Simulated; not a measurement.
One start relaxed at several levels (unnamed code in def2-TZVP with def2 ECPs; PBE unrestricted, r2SCAN unrestricted, B3LYP (VWN5) unrestricted, PBE0 unrestricted): AlI3, multiplicity 1.

```xyz
4

Al     0.0160    -0.0008    -0.0087
I     -2.0572    -1.4022    -0.0408
I      0.0289     2.1689    -1.1727
I      2.0123    -0.7659     1.2222
```
Charge 0, spin multiplicity 1.

Bonds are judged by distance (1.2 times the sum of covalent radii, 1.32 for bridging hydrogen, 1.5 where pieces are held stiffly; atoms across a flat four-ring of two O, N, S or halogen bridges, and doubly bridged s-block atoms, are not joined).

```tsv
level	first stationary point	lowering from it (kcal/mol)	final structure	point group	Al–I bonds (Å)	lowest mode (cm⁻¹)	rough cost (core-s, shared machine)
PBE	minimum	0.0	same bonds, trigonal planar	D3h	2.472	61	300
r2SCAN	minimum	0.0	same bonds, trigonal planar	D3h	2.456	64	300
B3LYP (VWN5)	minimum	0.0	same bonds, trigonal planar	D3h	2.471	64	400
PBE0	minimum	0.0	same bonds, trigonal planar	D3h	2.453	63	500
```

No other multiplicity that converged ends lower. At the end point <S²> = 0.00. Spin–orbit coupling is left out, which matters for heavy atoms.
